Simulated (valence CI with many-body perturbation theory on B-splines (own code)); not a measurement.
# Sensitivity of CI+MBPT for Pa⁷⁶⁺

Computed by valence CI with perturbative core correlation (CI+MBPT): five valence electrons over a frozen Dirac-Fock core [Ne], radial functions for each j: 6 s, 6 p, 5 d, 3 f, 1 g, with the one-electron correlation potential Σ1 (screened to all orders), the two-electron term Σ2, the three-electron term Σ3, Breit, model QED; selected single and double excitations, second order for the rest, scaled by the run's own slope (own B-spline code, finite nucleus).

The last digits are not significant, and no measured levels were compared; by estimate large intervals hold to a few tenths of a per cent, small ones and those within an open d or f shell to about a per cent. Among the levels kept, up to 810 cm⁻¹ of a level comes from second order outside the variational space, and about a tenth of that is noise between levels of different J, which matters for small intervals.

The reference run has the lowest level (3s^2 3p1/2^2 3p3/2) J=3/2 and an ionisation energy of 9949.36 eV. Its largest variational space holds 9999 state functions.

Levels are named by their leading jj configuration (3d3/2^4 stands for four electrons in 3d with j = 3/2), which in mixed levels can hold well under half, so a name can repeat and another be missing. Letters in brackets count levels of one name in rising energy.

Changed runs:
A. averaging of valence orbitals over low configurations on → off
B. shift of the energy in Σ1 (hartree) 0 → 36.45; Davidson tolerance 2e-05 → 0.0003
C. size limit of the variational space 10000 → 1500; highest l in the core sums 6 → 7
D. highest l in the core sums 6 → 2 (bad on purpose)

Excitation energies of the reference run in cm⁻¹, and shifts in cm⁻¹:

```tsv
Level	Reference	A	B	C	D
(3s^2 3p1/2^2 3d3/2) J=3/2	2422800	+152	-52	+31	+5471
(3s^2 3p1/2^2 3d5/2) J=5/2	4275610	+192	+8.0	+15	+5491
(3s^2 3p1/2 3p3/2^2) J=3/2	7760720	+15	+136	+3.2	+68
(3s^2 3p1/2 3p3/2^2) J=5/2	7876590	+8.7	+136	-2.3	+207
(3s^2 3p1/2 3p3/2^2) J=1/2	8041470	+4.1	+137	+10	+348
(3s 3p1/2^2 3p3/2^2) J=5/2	9752470	+18	+42	+0.6	+287
(3s 3p1/2^2 3p3/2^2) J=3/2	10013300	+75	+61	+0.1	+2545
(3s 3p1/2^2 3p3/2^2) J=1/2	10072900	+33	+50	+12	+1362
(3s^2 3p1/2 3p3/2 3d3/2) J=5/2 [a]	10145100	+139	+84	+30	+5600
(3s^2 3p1/2 3p3/2 3d3/2) J=1/2 [a]	10188000	+138	+83	+39	+5536
(3s^2 3p1/2 3p3/2 3d3/2) J=3/2 [a]	10202700	+119	+77	+11	+4842
(3s^2 3p1/2 3p3/2 3d3/2) J=7/2	10268800	+145	+85	+25	+5837
Ionisation energy (eV)	9949.36	+0.00071	+0.05	+0.0039	+0.16
```

Time and hardware: 5 timed runs behind this took 8.1 to 14 s of wall time each (median 13 s), on one thread of Arm Neoverse V2. The hosts were shared with other jobs.
